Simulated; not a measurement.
Species: 1,1,1,2,2,2-hexafluoroethane, C2F6, net charge 0, singlet state. SMILES: FC(F)(F)C(F)(F)F

Atoms: F1, C2, F3, F4, C5, F6, F7, F8. Bonds: F1-C2, C2-F3, C2-F4, C2-C5, C5-F6, C5-F7, C5-F8.

Optimised bond lengths (Å) and angles (degrees) at several levels: SVWN5/def2-TZVP with the program; r2SCAN/def2-TZVP with the program; B3LYP-D3(BJ)/def2-TZVP with the program; PBE0/def2-TZVP with the program; wB97X-V/def2-TZVP with the program.

```
coordinate  SVWN5/def2-TZVP  r2SCAN/def2-TZVP  B3LYP-D3(BJ)/def2-TZVP  PBE0/def2-TZVP  wB97X-V/def2-TZVP
----------  ---------------  ----------------  ----------------------  --------------  -----------------
F1-C2                 1.326             1.333                   1.333           1.325              1.331
C2-F3                 1.326             1.333                   1.333           1.325              1.331
C2-C5                 1.540             1.548                   1.554           1.549              1.551
F1-C2-F3              109.2             109.1                   109.1           109.1              109.1
F1-C2-C5              109.7             109.8                   109.9           109.8              109.8
```
